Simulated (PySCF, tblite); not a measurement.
Compound: C₂H₁₄GeOSi₃.
Bonds: C1–C2, C2–O3, O3–Ge4, Ge4–Si5, Si5–Si6, Si5–Si7. Hydrogens: H8, H9, H10 on C1; H11, H12 on C2; H13, H14 on Ge4; H15 on Si5; H16, H17, H18 on Si6; H19, H20, H21 on Si7.

Jobs on this species (21 atoms, 108 electrons) with PySCF (density fitting) and tblite. Hardware of each: one thread of an Arm Neoverse N1 (shared host). Times come from a shared host and carry two figures at best.

```csv
level and settings,work,basis functions,SCF cycles,wall time
PBE0/pcSseg-1,"shieldings, charges and field gradients, density and orbital grids written",234,?,?
GFN2-xTB,Hessian by finite differences,–,–,–
GFN2-xTB,L-BFGS relaxation,–,–,–
```

Problem. Fill in the missing figures.

Solution. 
- PBE0/pcSseg-1; shieldings, charges and field gradients, density and orbital grids written: 2.2 min, 12 SCF cycles
